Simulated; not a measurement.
All-electron atom: Ca2+ in [He] 2s2 2p5 3s2 3p6 4p1 (not the ground configuration). Calculated with a radial shooting solver on a logarithmic mesh with Libxc functionals: scalar-relativistic Kohn-Sham, BLYP, spin-polarised, spherical densities, point nucleus; open shells are filled with parallel spins first.

Radial electron density D(r) = 4 pi r^2 rho(r):

```
   r/bohr * D(r) (the largest magnitude, 23.3, reaches the edge; | marks zero)
 0.002506 |*
 0.003263 | *
 0.004249 |  *
 0.005578 |   *
 0.007263 |      *
 0.009457 |         *
  0.01231 |              *
  0.01603 |                     *
  0.02105 |                              *
  0.02741 |                                        *
  0.03569 |                                                 *
  0.04647 |                                                      *
  0.06051 |                                                      *
  0.07942 |                                               *
   0.1034 |                                        *
   0.1347 |                                      *
   0.1753 |                                            *
   0.2302 |                                                    *
   0.2997 |                                                 *
   0.3902 |                                 *
   0.5081 |                  *
   0.6617 |               *
   0.8685 |                   *
    1.131 |                 *
    1.473 |         *
    1.917 |   *
    2.497 |*
    3.277 |*
    4.267 |*
    5.557 *
    7.235 *
    9.421 *
```

D(r) has 3 maxima, at r = 0.0524, 0.249, 0.948 bohr, and minima at 0.126, 0.611 bohr, inside which lie 2.18, 9.29 electrons.

The run behind this took 0.19 s on one thread of Arm Neoverse N1. The host was shared, so the time is rough.
